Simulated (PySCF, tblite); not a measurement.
Compound: C₃H₁₁B₂NO (charge +1 and doublet state).
SMILES: `BCC[NH+]BOC`

Jobs on this species (18 atoms, 53 electrons) with PySCF (density fitting) and tblite. Hardware of each: an Arm Neoverse V1 with one thread, shared host. The host was shared with other jobs, so the times are rough.

```tsv
level and settings	work	basis functions	SCF cycles	wall time
UKS B3LYP, pcH-1 on B C H N O, non-relativistic, mean-field spin-orbit, GIAO	unrestricted SCF, g, hyperfine, density and orbital grids written	285	?	?
GFN2-xTB	L-BFGS relaxation	–	–	–
GFN2-xTB	Hessian by finite differences	–	–	–
```

Question: Fill in the missing figures.

Answer: 
- UKS B3LYP, pcH-1 on B C H N O, non-relativistic, mean-field spin-orbit, GIAO; unrestricted SCF, g, hyperfine, density and orbital grids written: 81 s, 15 SCF cycles

***

C₆H₇ClNO (doublet state).
SMILES: `[H]\[C]=C/N=C/C(=C\Cl)OC`

Jobs on this species (16 atoms, 75 electrons) with PySCF (density fitting) and tblite. Hardware of each: an Arm Neoverse V2 with one thread (shared host). Other jobs ran on the host; a repeat could differ by tens of per cent or more.

| level and settings | work | basis functions | SCF cycles | wall time |
| --- | --- | --- | --- | --- |
| GFN2-xTB | L-BFGS relaxation | – | – | – |
| GFN2-xTB | Hessian by finite differences | – | – | – |
| UKS B3LYP, pcH-1 on C Cl H N O, non-relativistic, mean-field spin-orbit, GIAO | unrestricted SCF, g, hyperfine, density and orbital grids written | 305 | 18 | 2.2 min |

Problem. Fill in the missing figures.

Solution. 
